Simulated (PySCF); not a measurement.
The aim was a calculation of C$_{2}$H$_{5}$Se (SMILES [CH2][Se]C), doublet, geometry from GFN2-xTB with WB97X/6-31G in PySCF.

PySCF was given this input:
```python
from pyscf import gto, scf, dft

mol = gto.M(
    atom='''
C     1.489566    0.138860   -0.615369
Se   -0.000098   -0.187665    0.396078
C    -1.346183    0.481564   -0.852423
H     2.428855   -0.132167   -0.167703
H     1.473352    0.991306   -1.272500
H    -1.182299    1.544749   -1.013232
H    -1.249403   -0.061793   -1.789159
H    -2.327478    0.315961   -0.417318
''',
    basis='6-31g',
    charge=0,
    spin=1,
    verbose=3,
)

mf = dft.UKS(mol)
mf.xc = 'wb97x'
mf.omega = 0.5669
mf.kernel()
```

Output, abridged:

```
converged SCF energy = -2480.3348871166  <S^2> = 0.75690532  2S+1 = 2.0068934
```

**Question.** What went wrong, and how is it mended?

**Answer.** Omega was given in inverse ångström, but PySCF reads inverse bohr. The run ends without an error, but with the wrong result: -2480.33489 Eh against -2480.32117 Eh for the correct input (-8.61 kcal/mol). <S^2> gives no warning: 0.757 against 0.755, both normal for a doublet. Mend: drop the line or give bohr^-1.
```diff
 mf.xc = 'wb97x'
-mf.omega = 0.5669
 mf.kernel()
```
